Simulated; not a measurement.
Reactions of C2H7OSb, SMILES `[CH3][Sb]([CH3])[OH]`.

Calculated with an electronic-structure code (gas phase, PBE0-D4/def2-TZVP geometries, no zero-point term in ΔE). CCSD(T)/CBS adds triple-zeta CCSD(T) − MP2 to the extrapolated MP2 energy (def2 sets, frozen cores). DFT in def2-TZVPP. Elements past krypton have def2 core potentials. For As, Ga, Ge, Sb, Se, W outer-core shells are correlated without core-valence functions, which leaves a few kJ/mol of doubt a bond. Scalar relativity is left out up to krypton. Each species was taken in one conformer, which may not be the lowest.

```
                                                                                       reaction  ωB97M-V (eV)  PBE0-D4 (eV)  CCSD(T)/CBS(def2) (eV)
                   `[CH3][Sb]([CH3])[OH]` + `O[CH2][GaH2]` → `CO[CH2][GaH2]` + `[CH3][SbH][OH]`          0.69          0.68                    0.77
                      `[CH3][Sb]([CH3])[OH]` + `CN[AsH]N` → `[CH3][Sb]([NH2])[OH]` + `CN[AsH]C`         -0.22         -0.20                   -0.22
                      `[CH3][Sb]([CH3])[OH]` + `O[CH2][GaH2]` → `[CH3][Sb]([OH])[GaH2]` + `CCO`         -0.60         -0.71                   -0.56
                           `[CH3][Sb]([CH3])[OH]` + `COB(O)OC` → `COB(OC)OC` + `[CH3][SbH][OH]`          0.88          0.88                    0.97
                         `[CH3][Sb]([CH3])[OH]` + `B[SiH2]F` → `[CH3][SbH][CH3]` + `B[SiH](O)F`         -0.92         -0.90                   -0.86
                   `[CH3][Sb]([CH3])[OH]` + `[SH][GeH3]` → `[CH3][SbH][OH]` + `[CH3][GeH2][SH]`         -0.02         -0.03                    0.01
                     `[CH3][Sb]([CH3])[OH]` + `C[NH][GeH3]` → `CC[NH][GeH3]` + `[CH3][SbH][OH]`          0.25          0.23                    0.30
`[CH3][Sb]([CH3])[OH]` + `[O]=[W]([OH])([F])=[S]` → `[CH3][SbH][OH]` + `C[O][W](=[O])([F])=[S]`          0.76          0.73                    0.82
          `[CH3][Sb]([CH3])[OH]` + `[BH2][GeH2][F]` → `[BH2][Sb]([CH3])[CH3]` + `[OH][GeH2][F]`         -0.37         -0.41                   -0.37
                    `[CH3][Sb]([CH3])[OH]` + `[GaH2][SeH]` → `[CH3][Sb]([OH])[GaH2]` + `C[SeH]`          1.13          1.08                    1.19
```

Largest T1 diagnostic: 0.023, for `[O]=[W]([OH])([F])=[S]`.

Wall times of runs on species here (5 to 16 atoms): PBE0-D4/def2-TZVPP single point (25 runs), 1.1 to 6.5 s each on 2 to 4 threads, plus one NVIDIA H100 GPU for one of the runs; wB97M-V/def2-TZVPP single point (25 runs), 3.9 to 20 s each on 2 to 4 threads, plus one NVIDIA H100 GPU for one of the runs; PBE0-D4/def2-TZVP relaxation (25 runs), 6.5 s to 3.2 min each on 2 to 4 threads, plus one NVIDIA H100 GPU for 2 of the runs; PBE0-D4/def2-TZVP vibrational analysis (22 runs), 31 s to 3.5 min each on 2 to 4 threads, plus one NVIDIA H100 GPU for 2 of the runs. They ran on various AMD EPYC, Arm Neoverse and Intel Xeon processors (where recorded). Some hosts and some GPUs were shared, so the times are rough. The program was a development build.
